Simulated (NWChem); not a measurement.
```csv
,SMILES,formula,geometry optimised at
A,F[SiH2]C(F)F,CH3F3Si,PBE0/def2-SVP
B,[GaH2][AsH2],GaAsH4,PBE-D3(BJ)/def2-SVP
C,[F][Nb]([CH3])([F])=[NH],CH4F2NNb,PBE-D3(BJ)/def2-SVP
D,[Pb]([OH])[NH2],"PbNH3O, singlet",PBE0/def2-SVP
```

**Question.** Rank by dipole moment, lowest first, as NWChem gives it at r2SCAN0/def2-SVP; def2 core potentials past Kr. Flexible species stand in one conformer each, which need not be the lowest.

**Answer.** B (0.60 D), C (1.46 D), D (2.47 D), A (2.83 D)
